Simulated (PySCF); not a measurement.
Input for PySCF, for HB(SCH3)2 with one C–H bond (C4–H5) stretched to 1.4 times its relaxed length:
```python
from pyscf import gto, scf, mcscf, mrpt
import numpy

mol = gto.Mole()
mol.atom = '''
    B    -0.24831494   -0.08602288    0.15453988
    H    -1.21631965   -0.53786270    0.62881117
    S    -0.38046930    1.19006381   -1.07626100
    C    -2.19457764    1.34637491   -1.25981995
    H    -2.79793031   -0.02049308   -1.53051569
    H    -2.36751223    2.00442814   -2.10432250
    H    -2.61576674    1.77807078   -0.35786284
    S     1.34582791   -0.70336726    0.64253562
    C     0.88990134   -2.03154425    1.81604384
    H     0.48777459   -1.59239356    2.72315442
    H     1.79973640   -2.57852874    2.03802992
    H     0.16152593   -2.68976914    1.35492737
'''
mol.basis = 'sto-3g'
mol.verbose = 4
mol.build()

mf = scf.RHF(mol)
mf.kernel()
mc = mcscf.CASSCF(mf, 5, 6)
mc.fix_spin_(ss=0.0)
mc.kernel()
occ = numpy.linalg.eigvalsh(mc.fcisolver.make_rdm1(mc.ci, mc.ncas, mc.nelecas))[::-1]
ss = mc.fcisolver.spin_square(mc.ci, mc.ncas, mc.nelecas)[0]
print('natural occupations', occ.round(4), ' <S^2>', round(ss, 4))
e2 = mrpt.NEVPT(mc).kernel()
print('E(NEVPT2) = %.10f' % (mc.e_tot + e2))
```

**Question.** Predict the number of basis functions from CASSCF(6,5)+NEVPT2/STO-3G (PySCF).

**Answer.** 40

**Question.** What natural occupations of the active orbitals does CASSCF(6,5)+NEVPT2/STO-3G give?

**Answer.** 2.00, 1.99, 1.92, 0.08, 0.02

**Question.** Predict the nuclear repulsion energy from CASSCF(6,5)+NEVPT2/STO-3G.

**Answer.** 254.9261 Eh

**Question.** What SCF-reference Mulliken (on the basis functions themselves) charges in atom order does CASSCF(6,5)+NEVPT2/STO-3G give?

**Answer.** B1 -0.01, H2 -0.07, S3 0.09, C4 -0.19, H5 0.01, H6 0.07, H7 0.07, S8 0.09, C9 -0.26, H10 0.07, H11 0.07, H12 0.07

**Question.** Estimate the NEVPT2 correction that CASSCF(6,5)+NEVPT2/STO-3G returns for this input.

**Answer.** -0.1813 Eh

**Question.** What is the computed SCF-reference HOMO energy (CASSCF(6,5)+NEVPT2/STO-3G)?

**Answer.** -6.56 eV
